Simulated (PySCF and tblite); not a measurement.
Computed ¹H and ¹³C shifts (ppm) of 4 molecules with 6 carbons each, averaged over conformers at 298.15 K: GIAO WP04/pcSseg-1 (IEF-PCM, chloroform) on PBE0-D3(BJ)/def2-SVP geometries, unscaled, against TMS (¹H), TMS (¹³C) at the same level; H on other atoms than carbon is left out (PySCF, tblite).

P. ¹H: 3.24 (2H), 1.14 (3H), 1.14 (9H) ¹³C: 77.0 (1C), 60.9 (1C), 28.5 (3C), 19.9 (1C)
Q. ¹H: 3.22 (3H), 2.81 (2H), 0.87 (9H) ¹³C: 84.1 (1C), 60.7 (1C), 37.2 (1C), 28.1 (3C)
R. ¹H: 2.26 (1H), 1.48 (2H), 1.46 (2H), 1.34 (1H), 1.14 (2H), 1.02 (1H), 0.87 (2H) ¹³C: 55.0 (1C), 39.5 (2C), 29.8 (1C), 29.3 (2C)
S. ¹H: 3.40 (1H), 3.09 (3H), 1.70 (2H), 1.51 (2H), 1.34 (2H), 1.28 (2H) ¹³C: 86.4 (1C), 58.2 (1C), 35.7 (2C), 29.6 (2C)

The molecules:
1. C₆H₁₂O, SMILES COC1CCCC1
2. C6H13N, SMILES NC1CCCCC1
3. C₆H₁₄O, SMILES CCOC(C)(C)C
4. neo-PeOMe, C₆H₁₄O, SMILES COCC(C)(C)C

Question: Which spectrum belongs to which molecule?

Answer: P is 3; Q is 4; R is 2; S is 1.

Assigned:
1. [CH3:1][O:2][CH:3]1[CH2:4][CH2:5][CH2:6][CH2:7]1: ¹³C: 86.4 (C3), 58.2 (C1), 35.7 (C4/C7), 29.6 (C5/C6) ppm.
2. [NH2:1][CH:2]1[CH2:3][CH2:4][CH2:5][CH2:6][CH2:7]1: ¹³C: 55.0 (C2), 39.5 (C3/C7), 29.8 (C5), 29.3 (C4/C6) ppm.
3. [CH3:1][CH2:2][O:3][C:4]([CH3:5])([CH3:6])[CH3:7]: ¹³C: 77.0 (C4), 60.9 (C2), 28.5 (C5/C6/C7), 19.9 (C1) ppm.
4. [CH3:1][O:2][CH2:3][C:4]([CH3:5])([CH3:6])[CH3:7]: ¹³C: 84.1 (C3), 60.7 (C1), 37.2 (C4), 28.1 (C5/C6/C7) ppm.

Unscaled shifts at such levels can be off by 15 ppm or more for ¹³C and 0.8 ppm for ¹H.

For scale, the study of COC1CCCC1 took 3.5 min on 1 thread of Arm Neoverse V1 (shared host) (rough), launched as `OMP_NUM_THREADS=1 python ens_run.py task.json out`.
